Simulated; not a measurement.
Reactions of FH₅N₃Nb (`[NH]=[Nb]([NH2])([NH2])[F]`).

Isolated molecules relaxed with PBE0-D4/def2-TZVP; ΔE leaves out vibrations. CCSD(T)/CBS adds triple-zeta CCSD(T) − MP2 to the extrapolated MP2 energy (def2 sets, frozen cores). This one scheme is used for every species. Functionals use def2-TZVPP. Elements past krypton have def2 core potentials. For Br, Nb outer-core shells are correlated without core-valence functions, which leaves a few kJ/mol of doubt a bond. Scalar relativity is left out up to krypton. Each species was taken in one conformer, which may not be the lowest.

```json
{"reaction": "`[NH]=[Nb]([NH2])([NH2])[F]` + `CB(S)Br` → `[CH3][Nb](=[NH])([NH2])[F]` + `NB(S)Br`", "MP2/CBS(def2) (kcal/mol)": "-1.3", "ωB97X-V (kcal/mol)": "-1.3", "PBE0-D4 (kcal/mol)": "-1.6", "HF/CBS(def2) (kcal/mol)": "-2.2"}
{"reaction": "`[NH]=[Nb]([NH2])([NH2])[F]` + HCl → `[NH]=[Nb]([NH2])([NH2])[Cl]` + H–F", "MP2/CBS(def2) (kcal/mol)": "-5.9", "ωB97X-V (kcal/mol)": "1.5", "PBE0-D4 (kcal/mol)": "-1.2", "HF/CBS(def2) (kcal/mol)": "0.8"}
{"reaction": "`[NH]=[Nb]([NH2])([NH2])[F]` + `C[O][AlH][F]` → `[NH]=[Nb]([NH2])([F])[F]` + `C[O][AlH][NH2]`", "MP2/CBS(def2) (kcal/mol)": "4.9", "ωB97X-V (kcal/mol)": "0.9", "PBE0-D4 (kcal/mol)": "1.6", "HF/CBS(def2) (kcal/mol)": "2.0"}
{"reaction": "`[NH]=[Nb]([NH2])([NH2])[F]` + `CC(O)(O)O` → `[NH]=[Nb]([NH2])([NH2])[OH]` + `CC(O)(O)F`", "MP2/CBS(def2) (kcal/mol)": "6.6", "ωB97X-V (kcal/mol)": "6.6", "PBE0-D4 (kcal/mol)": "6.5", "HF/CBS(def2) (kcal/mol)": "5.4"}
{"reaction": "`[NH]=[Nb]([NH2])([NH2])[F]` + CH₄ → `[CH3][Nb](=[NH])([NH2])[F]` + NH₃", "MP2/CBS(def2) (kcal/mol)": "23.7", "ωB97X-V (kcal/mol)": "24.3", "PBE0-D4 (kcal/mol)": "23.5", "HF/CBS(def2) (kcal/mol)": "24.9"}
{"reaction": "`[NH]=[Nb]([NH2])([NH2])[F]` + HCl → `[NH]=[Nb]([NH2])([F])[Cl]` + NH₃", "MP2/CBS(def2) (kcal/mol)": "-23.2", "ωB97X-V (kcal/mol)": "-20.9", "PBE0-D4 (kcal/mol)": "-21.5", "HF/CBS(def2) (kcal/mol)": "-22.6"}
{"reaction": "`[NH]=[Nb]([NH2])([NH2])[F]` + `OB(O)F` → `[NH]=[Nb]([NH2])([OH])[F]` + `NB(O)F`", "MP2/CBS(def2) (kcal/mol)": "-4.5", "ωB97X-V (kcal/mol)": "-5.9", "PBE0-D4 (kcal/mol)": "-5.2", "HF/CBS(def2) (kcal/mol)": "-5.2"}
{"reaction": "`[NH]=[Nb]([NH2])([NH2])[F]` + `C[CH2][Al]([NH2])[F]` → `[NH]=[Nb]([NH2])([NH2])[NH2]` + `C[CH2][Al]([F])[F]`", "MP2/CBS(def2) (kcal/mol)": "0.7", "ωB97X-V (kcal/mol)": "4.4", "PBE0-D4 (kcal/mol)": "3.6", "HF/CBS(def2) (kcal/mol)": "2.9"}
{"reaction": "`[NH]=[Nb]([NH2])([NH2])[F]` + H₂O → `[NH]=[Nb]([NH2])([NH2])[OH]` + H–F", "MP2/CBS(def2) (kcal/mol)": "9.3", "ωB97X-V (kcal/mol)": "11.7", "PBE0-D4 (kcal/mol)": "11.0", "HF/CBS(def2) (kcal/mol)": "12.0"}
{"reaction": "`[NH]=[Nb]([NH2])([NH2])[F]` + `N[Si](F)(Cl)Cl` → `[NH]=[Nb]([NH2])([F])[Cl]` + `N[Si](N)(F)Cl`", "MP2/CBS(def2) (kcal/mol)": "-17.1", "ωB97X-V (kcal/mol)": "-15.5", "PBE0-D4 (kcal/mol)": "-15.7", "HF/CBS(def2) (kcal/mol)": "-18.4"}
```

Problem. Give the CCSD(T)/CBS values in the same order. (An estimate is asked.)

Solution. The program gave: -1.4, -2.5, 4.0, 6.5, 23.2, -21.0, -4.5, 1.5, 10.0, -15.9 kcal/mol.

Largest T1 diagnostic: 0.020, for `[NH]=[Nb]([NH2])([OH])[F]`.

Wall-clock times of runs on species here (2 to 12 atoms): PBE0-D4/def2-TZVPP single point (25 runs), 0.15 to 5.5 s each on 2 to 4 threads, plus one NVIDIA H100 GPU for one of the runs; wB97X-V/def2-TZVPP single point (25 runs), 0.4 to 15 s each on 2 to 4 threads, plus one NVIDIA H100 GPU for one of the runs; PBE0-D4/def2-TZVP relaxation (25 runs), 0.65 to 83 s each on 2 to 4 threads, plus one NVIDIA H100 GPU for 2 of the runs; CCSD(T)/def2-TZVPP single point (25 runs), 0.25 s to 6.7 min each on 2 to 4 threads, plus one NVIDIA H100 GPU for 4 of the runs; PBE0-D4/def2-TZVP vibrational analysis (21 runs), 0.8 s to 3 min each on 2 to 4 threads, plus one NVIDIA H100 GPU for 2 of the runs. They ran on various AMD EPYC, Arm Neoverse and Intel Xeon processors (where recorded). Some hosts and some GPUs were shared with other jobs. The program was a development build.
